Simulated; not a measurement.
`O[SiH](O)[SiH](Cl)Cl` + `F[SiH2]/C=C\[SiH2]F` → `O[SiH](O)/C=C\[SiH2]F` + `F[SiH2][SiH](Cl)Cl`  (redistribution)

Gas-phase electronic energies from the program, PBE0-D4/def2-TZVP geometries. CBS: MP2 limit from def2 TZ/QZ plus the TZ coupled-cluster correction, frozen cores. Double bonds are as drawn, so ΔE can hold a change between cis and trans. Functionals use def2-TZVPP. B3LYP here is the variant with VWN-RPA as its local correlation; programs differ in this. One conformer a species, not always the lowest.

`O[SiH](O)[SiH](Cl)Cl`:

```xyz
10

O     1.093   -1.598   -0.017
Si    0.890    0.028   -0.064
O     0.986    0.680   -1.568
Si   -1.304    0.527    0.598
Cl   -2.468   -1.005   -0.154
Cl   -1.435    0.513    2.647
H     0.377   -2.140   -0.360
H     1.945    0.562    0.829
H     1.820    0.637   -2.039
H    -1.905    1.796    0.128
```

`F[SiH2]/C=C\[SiH2]F`:

```xyz
12

F    -2.827    0.511    1.467
Si   -1.441   -0.198    1.072
C    -0.694    0.928   -0.222
C     0.463    0.810   -0.882
Si    1.658   -0.581   -0.650
F     1.012   -1.556    0.452
H    -0.629   -0.278    2.307
H    -1.778   -1.540    0.545
H    -1.318    1.797   -0.446
H     0.727    1.582   -1.607
H     2.970   -0.113   -0.139
H     1.856   -1.361   -1.896
```

`O[SiH](O)/C=C\[SiH2]F`:

```xyz
14

O    -0.108   -0.393    2.866
Si   -0.236   -0.866    1.302
O     1.187   -0.773    0.470
C    -1.309    0.251    0.294
C    -0.906    0.776   -0.869
Si    0.711    0.549   -1.788
F     0.441    1.337   -3.170
H     0.103    0.526    3.038
H    -0.698   -2.269    1.396
H     1.847   -1.460    0.567
H    -2.306    0.498    0.659
H    -1.598    1.436   -1.398
H     1.871    1.234   -1.176
H     1.001   -0.845   -2.191
```

`F[SiH2][SiH](Cl)Cl`:

```xyz
8

F     2.098   -1.037    0.125
Si    1.164    0.260    0.251
Si   -1.075   -0.328   -0.114
Cl   -1.303   -1.076   -2.007
Cl   -2.137    1.419    0.076
H     1.581    1.250   -0.772
H     1.327    0.823    1.615
H    -1.656   -1.311    0.827
```

```tsv
level	ΔE (kJ/mol)	difference from CCSD(T)/CBS
PBE-D4	-6.5	1.4
r2SCAN-D4	-6.9	1.0
PBE0-D4	-7.9	0.0
B3LYP-D4	-5.7	2.2
ωB97X-V	-7.2	0.7
ωB97M-V	-8.6	-0.7
B2PLYP	-6.6	1.3
PBE	-6.3	1.6
r2SCAN	-6.9	1.0
PBE0	-7.8	0.1
B3LYP	-5.5	2.4
HF/def2-TZVPP	-5.3	2.6
MP2/def2-TZVPP	-8.5	-0.6
SCS-MP2/def2-TZVPP	-7.3	0.6
CCSD/def2-TZVPP	-8.1	-0.2
CCSD(T)/def2-TZVPP	-8.4	-0.5
HF/def2-QZVPP	-5.4	2.5
MP2/def2-QZVPP	-8.2	-0.3
SCS-MP2/def2-QZVPP	-7.1	0.8
HF/CBS(def2)	-5.4	2.5
MP2/CBS(def2)	-8.0	-0.1
CCSD/CBS(def2)	-7.6	0.3
CCSD(T)/CBS	-7.9	0
```

Largest T1 diagnostic among the species: 0.012.

In def2-TZVPP, CCSD(T) changes the Hartree–Fock value by −3.1 kJ/mol (the triples alone add −0.3 kJ/mol) and MP2 changes it by −3.1 kJ/mol.

CCSD(T)/CBS has its own doubt, a few kJ/mol and more with outer-core shells, so smaller differences from it don't rank the levels.

Wall times of runs on species here (8 to 14 atoms): PBE-D4/def2-TZVPP single point (4 runs), 1.9 to 3.1 s each on 2 to 4 threads, plus one NVIDIA H100 GPU for 3 of the runs; r2SCAN-D4/def2-TZVPP single point (4 runs), 2.3 to 3.4 s each on 2 to 4 threads, plus one NVIDIA H100 GPU for 3 of the runs; wB97M-V/def2-TZVPP single point (4 runs), 3.4 to 8.5 s each on 2 to 4 threads, plus one NVIDIA H100 GPU for 3 of the runs; MP2/def2-QZVPP single point (4 runs), 3.1 to 13 s each on 2 to 4 threads, plus one NVIDIA H100 GPU for 3 of the runs; CCSD(T)/def2-TZVPP single point (4 runs), 4.1 to 59 s each on 2 to 4 threads, plus one NVIDIA H100 GPU for 3 of the runs; PBE0-D4/def2-TZVP vibrational analysis, 92 s on 4 threads. They ran on AMD EPYC 7R13 or Intel Xeon at 2.6 GHz. The hosts and some GPUs were shared, and the program was a development build.
